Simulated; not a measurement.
Values are calculated unless marked as measured or tabulated.
All-electron atom: U+ in [Rn] 5f3 7s2 (the NIST ground configuration). Code: a radial shooting solver on a logarithmic mesh with Libxc functionals. Model: scalar-relativistic Kohn-Sham, exchange-only LDA, spin-polarised, spherical densities, finite nucleus; open shells are filled with parallel spins first (spin-orbit coupling, left out, can overturn this in heavy ions); Fermi nuclear charge, rms radius 5.8571 fm. Some entries of the table are withheld. Estimate them.

orbital  occ.  eigenvalue (hartree)  <1/r> (bohr^-1)  <r^2> (bohr^2)
1s down     1             -4256.977            122.4       0.0002623
1s up       1             -4256.977            122.4       0.0002623
2s up       1             -796.2607            28.87        0.003918
2s down     1             -796.2603            28.87        0.003918
2p up       3             -662.3805            24.15        0.003498
2p down     3             -662.3802            24.15        0.003498
3s up       1             -201.1958            10.65         0.02509
3s down     1             -201.1864            10.65         0.02509
3p up       3             -164.0090            9.315         0.02688
3p down     3             -163.9994            9.315         0.02688
3d up       5             -131.5599            8.646         0.02237
3d down     5             -131.5521            8.646         0.02237
4s up       1             -51.38469            4.648          0.1159
4s down     1             -51.37750            4.648          0.1159
4p up       3             -39.22695            4.091          0.1353
4p down     3             -39.22031            4.090          0.1353
4d up       5             -26.94379            3.695          0.1477
4d down     5             -26.93651            3.696          0.1476
4f up       7             -13.91532            3.352          0.1474
4f down     7             -13.90499            3.352          0.1473
5s up       1             -11.61116            2.097          0.4980
5s down     1             -11.57488            2.101          0.4967
5p up       3              -7.84515            1.808          0.6347
5p down     3              -7.79767            1.812          0.6324
5d up       5              -3.87852            1.495          0.8897
5d down     5              -3.81835            1.500          0.8857
6s up       1              -2.01591           0.8981             (1)
6s down     1              -1.94658           0.8940             (2)
6p up       3              -1.10472           0.7166           3.659
6p down     3              -1.04801           0.7083           3.742
5f up       3              -0.37460           0.9203             (3)
7s up       1              -0.34316           0.3403           15.22
7s down     1              -0.32946           0.3313           15.96
5f down     0              -0.30999           0.9063             (4)

Answer. 
(1) 6s up <r^2> (bohr^2): 2.404
(2) 6s down <r^2> (bohr^2): 2.426
(3) 5f up <r^2> (bohr^2): 2.630
(4) 5f down <r^2> (bohr^2): 2.828

Time and hardware: the run behind this took 4.4 s (wall time) on one thread (processor not recorded).
